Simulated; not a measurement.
The numbers below are computed, except where a source is named.
Problem. Species: U37+. Configuration: [Kr] 4d10 4f9. Code: a radial shooting solver on a logarithmic mesh with Libxc functionals. Model: Dirac Kohn-Sham, relativistic LDA (MacDonald-Vosko exchange, VWN5 correlation), spin-unpolarised, spherical densities, finite nucleus; open shells fill j = l - 1/2 first; Fermi nuclear charge, rms radius 5.8571 fm. Some entries of the table are withheld. Estimate them.

orbital  occ.  eigenvalue (eV)  <r> (bohr)  <1/r> (bohr^-1)
1s1/2       2        -116092.2     0.01373            121.7
2s1/2       2        -22789.30     0.05681            30.80
2p1/2       2              (1)     0.04598            30.76
2p3/2       4              (2)     0.05614            22.72
3s1/2       2        -6731.513      0.1474            11.26
3p1/2       2        -6393.865         (3)              (4)
3p3/2       4        -5518.559         (5)              (6)
3d3/2       4              (7)      0.1347            8.949
3d5/2       6              (8)      0.1400            8.517
4s1/2       2        -2609.887      0.3127            4.982
4p1/2       2        -2456.406      0.3095            4.888
4p3/2       4        -2209.339      0.3414            4.162
4d3/2       4        -1963.299      0.3331            4.016
4d5/2       6        -1915.407      0.3421            3.869
4f5/2       6        -1598.412      0.3188            3.660
4f7/2       3        -1584.792      0.3228            3.606
5s1/2       0        -1345.946      0.5761            2.591
5p1/2       0        -1276.647         (9)            2.526
5p3/2       0        -1187.163        (10)            2.260

Solution. 
(1) 2p1/2 eigenvalue (eV): -22056.60
(2) 2p3/2 eigenvalue (eV): -18287.18
(3) 3p1/2 <r> (bohr): 0.1383
(4) 3p1/2 <1/r> (bohr^-1): 11.17
(5) 3p3/2 <r> (bohr): 0.1564
(6) 3p3/2 <1/r> (bohr^-1): 9.043
(7) 3d3/2 eigenvalue (eV): -4976.957
(8) 3d5/2 eigenvalue (eV): -4797.671
(9) 5p1/2 <r> (bohr): 0.5831
(10) 5p3/2 <r> (bohr): 0.6265

Time and hardware: the calculation behind this took 0.13 s (wall time) on one thread (processor not recorded).
